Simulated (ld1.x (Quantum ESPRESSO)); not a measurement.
**Plane-wave convergence, TM potential for B (Z = 5)**

* Element: boron (B)
* Generator: ld1.x (Quantum ESPRESSO) 7.5
* Type: norm-conserving Troullier–Martins (Kleinman–Bylander form)
* Functional: LDA (PZ)
* Relativity: scalar-relativistic
* Frozen core: [He]
* Valence charge: 3
* Reference configuration: 2s2 2p1
* Partial waves: 2p (bound): rc 3.60 bohr; 2s (bound): rc 1.50 bohr
* Local potential: the s channel
* Core correction: Bessel-smoothed model core, default radius (core density twice the valence density)

The pseudo-atom Hamiltonian at the reference potential is diagonalised in spherical Bessel functions j_l(qr) that vanish at 20 bohr, with q² up to the cutoff. All-electron valence levels (Ry): 2p -0.2734, 2s -0.6901.

**Question.** How do the lowest levels (Ry) of each channel move with the cutoff, and are there ghosts?

**Answer.**

```tsv
cutoff (Ry)	p #1	p #2	s #1	d #1	d #2	f #1	f #2	Σ f·Δε (mRy)
8	-0.2639	0.0326	-0.6513	0.0681	0.1629	0.1141	0.2471	87.3
12	-0.2732	0.0321	-0.6719	0.0681	0.1629	0.1141	0.2471	36.6
18	-0.2734	0.0321	-0.6861	0.0681	0.1629	0.1141	0.2471	8.1
25	-0.2734	0.0321	-0.6888	0.0681	0.1629	0.1141	0.2471	2.7
30	-0.2734	0.0321	-0.6889	0.0681	0.1629	0.1141	0.2471	2.4
40	-0.2734	0.0321	-0.6893	0.0681	0.1629	0.1141	0.2471	1.7
50	-0.2734	0.0321	-0.6898	0.0681	0.1629	0.1141	0.2471	0.6
60	-0.2734	0.0321	-0.6901	0.0681	0.1629	0.1141	0.2471	0.2
400	-0.2734	0.0321	-0.6901	0.0681	0.1629	0.1141	0.2471	0.0
```

Result: no extra level below or beside the all-electron valence levels (p, s, d, f tested); 10 mRy is reached at 18 Ry and 1 mRy at 50 Ry.

Its largest configuration-test error is +484 meV.

Time and hardware: the calculation behind this took 0.91 s of wall time on one thread (processor not recorded).
